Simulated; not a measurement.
Program: an electronic-structure code.

Input:

```yaml
crystal:
  periodic: [false, false, false]
  atoms:
    - { symbol: B, position_ang: [0.01041, -0.062327, -0.03535] }
    - { symbol: O, position_ang: [0.015282, -0.174416, 1.35034] }
    - { symbol: H, position_ang: [-0.905652, -0.304361, 1.645614] }
    - { symbol: C, position_ang: [1.398918, 0.084403, -0.763743] }
    - { symbol: H, position_ang: [1.542511, -0.742204, -1.441509] }
    - { symbol: H, position_ang: [1.379459, 0.953256, -1.403772] }
    - { symbol: H, position_ang: [2.274923, 0.096733, -0.112483] }
    - { symbol: C, position_ang: [-1.387038, -0.077135, -0.758334] }
    - { symbol: H, position_ang: [-1.917329, -0.987044, -0.428454] }
    - { symbol: H, position_ang: [-2.099514, 0.701292, -0.478384] }
    - { symbol: H, position_ang: [-1.343244, -0.11833, -1.838414] }
basis:
  gaussian: { orbitals: "6-31G*" }
hamiltonian:
  xc: pbe0
  dispersion: d4
md:
  timestep: 1.0
  n_steps: 25
  ensemble: nvt_langevin
  initial_velocities: maxwell_boltzmann
  seed: 932490
  friction: 0.02
```

Launched with:

```bash
$ dft run input.yaml --threads 1 --pin off --max-ram 2048MiB --backend cpu --events-out ev --progress --plain --runs-dir out
```

**Question.** What happens when this is run?

**Answer.** The input was rejected before any iteration.

```
Error: invalid value for `md.temperature`: is required — the nvt_* ensembles, npt_langevin and the maxwell_boltzmann velocity draw need a target temperature in K
```

The PBE0-D4/6-31G* dynamics run behind this (11 atoms in its input) lasted 0.03 s of wall time on one thread of Arm Neoverse V2. The host was shared with other jobs. The program was a development build.
